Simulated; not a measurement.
`[AlH2][O]C[SiH2][SiH3]` + `OB(Cl)Cl` → `[SiH3]OB(Cl)Cl` + `[AlH2][O]C[SiH3]`  (cleavage of the Si–Si bond)

Program: an electronic-structure code. Geometries: PBE0-D4/def2-TZVP. ΔE: electronic, gas phase. CCSD(T)/CBS is the MP2 limit (def2-TZVPP, def2-QZVPP) plus CCSD(T) − MP2 in def2-TZVPP, frozen cores. This one scheme is used for every species. DFT in def2-TZVPP. B3LYP here is the variant with VWN-RPA as its local correlation; programs differ in this. Each species was taken in one conformer, which may not be the lowest.

```json
{"level": "r2SCAN-D4", "ΔE (kJ/mol)": "-77.9", "difference from CCSD(T)/CBS": "9.2"}
{"level": "B3LYP-D4", "ΔE (kJ/mol)": "-87.0", "difference from CCSD(T)/CBS": "0.1"}
{"level": "PBE", "ΔE (kJ/mol)": "-59.3", "difference from CCSD(T)/CBS": "27.8"}
{"level": "r2SCAN", "ΔE (kJ/mol)": "-78.0", "difference from CCSD(T)/CBS": "9.1"}
{"level": "B3LYP", "ΔE (kJ/mol)": "-86.3", "difference from CCSD(T)/CBS": "0.8"}
{"level": "HF/def2-TZVPP", "ΔE (kJ/mol)": "-111.8", "difference from CCSD(T)/CBS": "-24.7"}
{"level": "SCS-MP2/def2-TZVPP", "ΔE (kJ/mol)": "-98.9", "difference from CCSD(T)/CBS": "-11.8"}
{"level": "CCSD/def2-TZVPP", "ΔE (kJ/mol)": "-89.5", "difference from CCSD(T)/CBS": "-2.4"}
{"level": "HF/def2-QZVPP", "ΔE (kJ/mol)": "-114.1", "difference from CCSD(T)/CBS": "-27.0"}
{"level": "SCS-MP2/def2-QZVPP", "ΔE (kJ/mol)": "-99.8", "difference from CCSD(T)/CBS": "-12.7"}
{"level": "CCSD(T)/CBS", "ΔE (kJ/mol)": "-87.1", "difference from CCSD(T)/CBS": "0"}
```

Largest T1 diagnostic among the species: 0.014.

In def2-TZVPP, CCSD(T) changes the Hartree–Fock value by +25.5 kJ/mol (the triples alone add +3.3 kJ/mol) and MP2 changes it by +17.7 kJ/mol. From PBE to PBE0 (25 % exact exchange), in def2-TZVPP and without D4, ΔE moves by −7.8 kJ/mol.

CCSD(T)/CBS has its own doubt, a few kJ/mol and more with outer-core shells, so smaller differences from it don't rank the levels.

Wall-clock times of runs on species here (5 to 14 atoms): PBE0-D4/def2-TZVPP single point (4 runs), 1.8 to 4.9 s each on 2 to 4 threads; B3LYP-D4/def2-TZVPP single point (4 runs), 2.6 to 8 s each on 2 to 4 threads; PBE0-D4/def2-TZVP relaxation (4 runs), 15 to 78 s each on 2 to 4 threads; CCSD(T)/def2-TZVPP single point (4 runs), 4.5 s to 17 min each on 2 to 4 threads, plus one NVIDIA H100 GPU for one of the runs. They ran on various AMD EPYC and Arm Neoverse processors. The hosts and some GPUs were shared, and the program was a development build.
